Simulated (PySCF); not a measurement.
Correlation energy of Cf⁸⁶⁺ (californium, charge +86)

[Ne] 3s2, closed-shell 1S. Computed with PySCF 2.14 in an uncontracted even-tempered set (16 s from 34 bohr⁻², ratio 2.5; 10 p from 44 bohr⁻², ratio 2.5; 4 d from 160 bohr⁻², ratio 2.7; 4 f from 240 bohr⁻², ratio 2.7), with the non-relativistic Hamiltonian (point nucleus). Frozen: 1s2; 10 electrons correlated; the 17 highest virtual orbitals of each spin left out.

```csv
level,correlation energy (mhartree)
CCSD,-686.34
(T),-1.75
CCSD(T),-688.09
```

Diagnostics: T1 = 0.00012, D1 = 0.0004, largest double amplitude 0.086.

Problem. Is a single reference adequate?

Solution. Mostly. T1 lies below 0.03, but a double amplitude of this size points to a near-degeneracy that CCSD handles and MP2 describes poorly.

At this charge a non-relativistic calculation is a model, useful for the Z dependence of the correlation energy.
